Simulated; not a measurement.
Ge+, configuration [Ar] 3d10 4s2 4d1 (not the ground configuration). Calculated with a radial shooting solver on a logarithmic mesh with Libxc functionals: scalar-relativistic Kohn-Sham, BLYP, spin-unpolarised, spherical densities, finite nucleus; Fermi nuclear charge, rms radius 4.0742 fm.

Unscreened Slater integrals over Kohn-Sham orbitals (hartree).

integral,value
"F0(4d,4d)",0.19499
"F2(4d,4d)",0.099051
"F4(4d,4d)",0.064047
"F0(4d,4s)",0.24882
"G2(4d,4s)",0.050526
"F0(4d,3d)",0.26407
"F2(4d,3d)",0.024794
"F4(4d,3d)",0.0090198
"G0(4d,3d)",0.0090481
"G2(4d,3d)",0.0084981
"G4(4d,3d)",0.0060057
"F0(4d,3p)",0.26499
"F2(4d,3p)",0.020871
"G1(4d,3p)",0.0082228
"G3(4d,3p)",0.0059955
"F0(4s,4s)",0.45758
"F0(4s,3d)",0.58189
"G2(4s,3d)",0.058150
"F0(4s,3p)",0.58921
"G1(4s,3p)",0.036795
"F0(3d,3d)",1.2644
"F2(3d,3d)",0.58852
"F4(3d,3d)",0.36683
"F0(3d,3p)",1.3226
"F2(3d,3p)",0.62625
"G1(3d,3p)",0.76811
"G3(3d,3p)",0.46917
"F0(3p,3p)",1.3970
"F2(3p,3p)",0.69766

Derived for the open shells (J is the average intra-shell exchange parameter used in DFT+U). 4d: Racah B = F2/49 - 5 F4/441 = 0.001295 hartree, C = 35 F4/441 = 0.005083 hartree, C/B = 3.92, F4/F2 = 0.647, J = (F2 + F4)/14 = 0.01165 hartree.

The calculation behind this took 0.14 s on one thread (processor not recorded).
